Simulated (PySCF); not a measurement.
Screening by computed properties: pick the candidate that meets the target.

Species are written as SMILES; each is one conformer at its optimised geometry, gas phase (atoms past krypton carry core potentials, spin–orbit coupling is left out); the electronic structure was computed with PySCF and density fitting.

The conformers computed, where there is a choice (atom-mapped SMILES and torsion angles):
- `[O:1]=[CH:2][NH:3][CH:4]1[CH:5]=[CH:6]1`: O1–C2–N3–C4 0°, C2–N3–C4–C5 150°
- `[F:1][CH:2]([F:3])[O:4][BH:5][O:6][C:7]([F:8])([F:9])[F:10]`: F1–C2–O4–B5 -166°, C2–O4–B5–O6 2°, O4–B5–O6–C7 -179°, B5–O6–C7–F8 -59°
- `[N:1]#[C:2][CH2:3][C@@H:4]1[CH2:5][O:6]1`: C2–C3–C4–C5 -96°
- `[Cl:1][CH2:2][C:3]([Cl:4])([Cl:5])[Cl:6]`: Cl1–C2–C3–Cl4 -61°
- `[CH3:1][C:2]#[C:3][CH2:4][S+:5]([CH3:6])([CH3:7])=[O:8]`: C3–C4–S5–C6 57°

The conformers of `O=C1CCC(=O)N1` aren't listed.

Problem. Wanted: lowest triplet excitation (Tamm–Dancoff) between 4.6 eV and 5 eV (TDA CAM-B3LYP/def2-SVPD) and HOMO–LUMO gap below 10.7 eV (CAM-B3LYP/def2-SVPD), at PBE0-D3(BJ)/def2-SVP geometries. Which candidate meets both?
A. `C[Si](C)(C)Br`
B. `C(C[C@@H]1CO1)#N`
C. `[H][In]([H])([H])<-[N](CC)(CC)CC`
D. `O=CNC1C=C1`
E. `O=C1CCC(=O)N1`
F. `FC(F)OBOC(F)(F)F`
G. `C[Si](C)(C)N`

Solution. E. Computed values:
```
                         species  lowest triplet excitation (Tamm–Dancoff)  HOMO–LUMO gap
                      O=CNC1C=C1                                   4.35 eV        9.08 eV
                   O=C1CCC(=O)N1                                   4.77 eV        9.71 eV
[H][In]([H])([H])<-[N](CC)(CC)CC                                   5.87 eV        9.35 eV
                    C[Si](C)(C)N                                   6.01 eV        9.47 eV
                C(C[C@@H]1CO1)#N                                   6.28 eV       11.11 eV
                   C[Si](C)(C)Br                                   6.83 eV       10.21 eV
                FC(F)OBOC(F)(F)F                                   7.59 eV       12.41 eV
```

Problem. Wanted: electronic spatial extent ⟨r²⟩ about the centre of nuclear charge below 550 bohr² (CAM-B3LYP/def2-SVPD) and smallest rotational constant above 1.6 GHz (PBE0-D3(BJ)/def2-SVP), at PBE0-D3(BJ)/def2-SVP geometries. Which candidate meets both?
A. `FC(F)OBOC(F)(F)F`
B. `ClCC(Cl)(Cl)Cl`
C. `O=CNC1C=C1`
D. `O1C[C@H]1CC#N`
E. `C[Si](C)(C)Br`
F. `Cc1ccon1`
G. `CC#CC[S+](C)(C)=O`

Solution. F. Computed values:
| species | electronic spatial extent ⟨r²⟩ about the centre of nuclear charge | smallest rotational constant |
| --- | --- | --- |
| Cc1ccon1 | 487 bohr² | 2.610 GHz |
| O=CNC1C=C1 | 609 bohr² | 2.004 GHz |
| O1C[C@H]1CC#N | 637 bohr² | 1.828 GHz |
| C[Si](C)(C)Br | 992 bohr² | 1.441 GHz |
| ClCC(Cl)(Cl)Cl | 1211 bohr² | 1.042 GHz |
| CC#CC[S+](C)(C)=O | 1461 bohr² | 0.855 GHz |
| FC(F)OBOC(F)(F)F | 1753 bohr² | 0.574 GHz |

Problem. Wanted: static isotropic polarisability below 54 au (CAM-B3LYP/def2-SVPD) and HOMO energy above -11 eV (CAM-B3LYP/def2-SVPD), at PBE0-D3(BJ)/def2-SVP geometries. Which candidate meets both?
A. `ClCC(Cl)(Cl)Cl`
B. `CC#CC[S+](C)(C)=O`
C. `FC(F)OBOC(F)(F)F`
D. `Cc1ccon1`
E. `C[Si](C)(C)N`
F. `N#CC[C@@H]1CO1`

Solution. F. Computed values:
```csv
species,static isotropic polarisability,HOMO energy
FC(F)OBOC(F)(F)F,50.6 au,-12.06 eV
N#CC[C@@H]1CO1,52.7 au,-10.09 eV
Cc1ccon1,54.5 au,-9.10 eV
C[Si](C)(C)N,72.1 au,-8.46 eV
ClCC(Cl)(Cl)Cl,79.6 au,-10.33 eV
CC#CC[S+](C)(C)=O,92.0 au,-13.31 eV
```

Problem. Wanted: dipole moment above 4 D (CAM-B3LYP/def2-SVPD) and lowest singlet excitation below 7 eV (TDDFT CAM-B3LYP/def2-SVPD), at PBE0-D3(BJ)/def2-SVP geometries. Which candidate meets both?
A. `C[Si](C)(C)Br`
B. `ClCC(Cl)(Cl)Cl`
C. `N#CC[C@@H]1CO1`
D. `FC(F)OBOC(F)(F)F`
E. `Cc1ccon1`
F. `O=CNC1C=C1`

Solution. F. Computed values:
```
         species  dipole moment  lowest singlet excitation
FC(F)OBOC(F)(F)F         1.20 D                    8.37 eV
  ClCC(Cl)(Cl)Cl         1.43 D                    6.55 eV
  N#CC[C@@H]1CO1         2.27 D                    7.61 eV
   C[Si](C)(C)Br         2.53 D                    7.22 eV
        Cc1ccon1         3.08 D                    6.68 eV
      O=CNC1C=C1         4.51 D                    5.44 eV
```

Wall time of the runs: PBE0-D3(BJ)/def2-SVP geometry optimisation (7 runs, 8 to 19 atoms), 13 s to 2.9 min each; TDDFT CAM-B3LYP/def2-SVPD (10 runs, 8 to 26 atoms), 51 s to 13 min each. They ran on one thread of various AMD EPYC, Arm Neoverse and Intel Xeon processors (where recorded). This isn't a like-for-like benchmark. Some hosts were shared, so the times are rough.
